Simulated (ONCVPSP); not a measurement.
# Scattering properties, ONCV potential for Fm

```
Element                 : Fm
Generator               : ONCVPSP 4.0.1
Type                    : optimised norm-conserving Vanderbilt (ONCV)
Functional              : LDA (Perdew-Zunger)
Relativity              : scalar-relativistic
Frozen core             : [Xe] 4f14 5d10
Valence charge          : 22
Reference configuration : 5f12 6s2 6p6 6d1 7s1
Partial waves           : 6s+7s: rc 2.00 bohr, ncon 4, nbas 8, qcut 6.8 1/bohr, 2 projectors; 6p: rc 1.60 bohr, ncon 4, nbas 7, qcut 5.9 1/bohr, 2 projectors, debl 3.3 Ha; 6d: rc 4.00 bohr, ncon 4, nbas 8, qcut 3.8 1/bohr, 2 projectors, debl 3.7 Ha; 5f: rc 1.05 bohr, ncon 4, nbas 8, qcut 9.5 1/bohr, local
Local potential         : the f channel
Core correction         : Teter function fitted to the true core (icmod 2), fcfact 0.6
```

The phase is arctan(r·R′/R) of the radial function R(r), unwrapped; energies in Ha, scanned from -4 to 5 Ha. A pole is an energy at which the radial function vanishes at the test radius. The pseudo phase is shifted by a multiple of π to meet the all-electron one at the reference energy, and phase errors are pseudo minus all-electron; the curves can meet again beyond the range given. Levels narrower than the energy grid can be missing from the lists of poles. n/a: not evaluated, since a narrow level or a reset projector energy made the automatic matching unsafe.

Q: For each channel, where are the poles, and over which energies does the pseudopotential scatter like the atom?

A:

| channel | radius (bohr) | reference energy (Ha) | poles, all-electron | poles, pseudo | unbroken range about the reference energy with phases within 0.05 rad | phase error 1 Ha above the reference energy (rad) |
| --- | --- | --- | --- | --- | --- | --- |
| s | 2.03 | -0.16 | -1.93, 4.83 | -1.93, 0.97, 4.84 | below 0.9 | -0.037 |
| p | 1.63 | -0.92 | 1.61 | 1.61 | n/a | n/a |
| d | 4.07 | -0.03 | 0.12, 1.40, 3.55 | -2.03, 0.12, 1.55, 3.55 | -2.0 to 0.5 | +0.031 |
| f | 1.07 | -0.19 | 3.58 | 3.97 | the whole range | +0.003 |

Note: ghosts flagged at negative energy: d at -55.4 eV; GHOST(+) flagged for s at 26.9 eV, p at 89.0 eV. A true bound ghost makes a file unfit for plane-wave use.

Phases in the d channel:

```json
{"E (Ha)": "-3.98", "all-electron": "1.475", "pseudo": "4.616"}
{"E (Ha)": "-3.74", "all-electron": "1.472", "pseudo": "4.613"}
{"E (Ha)": "-3.50", "all-electron": "1.468", "pseudo": "4.609"}
{"E (Ha)": "-3.26", "all-electron": "1.464", "pseudo": "4.604"}
{"E (Ha)": "-3.02", "all-electron": "1.459", "pseudo": "4.599"}
{"E (Ha)": "-2.78", "all-electron": "1.454", "pseudo": "4.593"}
{"E (Ha)": "-2.54", "all-electron": "1.448", "pseudo": "4.585"}
{"E (Ha)": "-2.30", "all-electron": "1.441", "pseudo": "4.574"}
{"E (Ha)": "-2.06", "all-electron": "1.432", "pseudo": "4.252"}
{"E (Ha)": "-1.82", "all-electron": "1.422", "pseudo": "1.433"}
{"E (Ha)": "-1.58", "all-electron": "1.409", "pseudo": "1.415"}
{"E (Ha)": "-1.34", "all-electron": "1.392", "pseudo": "1.397"}
{"E (Ha)": "-1.10", "all-electron": "1.369", "pseudo": "1.373"}
{"E (Ha)": "-0.86", "all-electron": "1.336", "pseudo": "1.339"}
{"E (Ha)": "-0.62", "all-electron": "1.278", "pseudo": "1.281"}
{"E (Ha)": "-0.38", "all-electron": "1.143", "pseudo": "1.146"}
{"E (Ha)": "-0.14", "all-electron": "0.301", "pseudo": "0.304"}
{"E (Ha)": "0.10", "all-electron": "-1.527", "pseudo": "-1.526"}
{"E (Ha)": "0.34", "all-electron": "-1.915", "pseudo": "-1.911"}
{"E (Ha)": "0.58", "all-electron": "-3.411", "pseudo": "-3.300"}
{"E (Ha)": "0.82", "all-electron": "-4.420", "pseudo": "-4.380"}
{"E (Ha)": "1.06", "all-electron": "-4.601", "pseudo": "-4.572"}
{"E (Ha)": "1.30", "all-electron": "-4.685", "pseudo": "-4.655"}
{"E (Ha)": "1.54", "all-electron": "-4.749", "pseudo": "-4.710"}
{"E (Ha)": "1.78", "all-electron": "-4.822", "pseudo": "-4.761"}
{"E (Ha)": "2.02", "all-electron": "-4.966", "pseudo": "-4.828"}
{"E (Ha)": "2.26", "all-electron": "-5.841", "pseudo": "-4.988"}
{"E (Ha)": "2.50", "all-electron": "-7.498", "pseudo": "-6.542"}
{"E (Ha)": "2.74", "all-electron": "-7.700", "pseudo": "-7.625"}
{"E (Ha)": "2.98", "all-electron": "-7.772", "pseudo": "-7.754"}
{"E (Ha)": "3.22", "all-electron": "-7.813", "pseudo": "-7.808"}
{"E (Ha)": "3.46", "all-electron": "-7.843", "pseudo": "-7.843"}
{"E (Ha)": "3.70", "all-electron": "-7.871", "pseudo": "-7.871"}
{"E (Ha)": "3.94", "all-electron": "-7.900", "pseudo": "-7.898"}
{"E (Ha)": "4.18", "all-electron": "-7.939", "pseudo": "-7.931"}
{"E (Ha)": "4.42", "all-electron": "-8.007", "pseudo": "-7.981"}
{"E (Ha)": "4.66", "all-electron": "-8.210", "pseudo": "-8.082"}
{"E (Ha)": "4.90", "all-electron": "-9.996", "pseudo": "-8.489"}
```

The ONCVPSP run behind this took 6.5 s on one thread (processor not recorded).
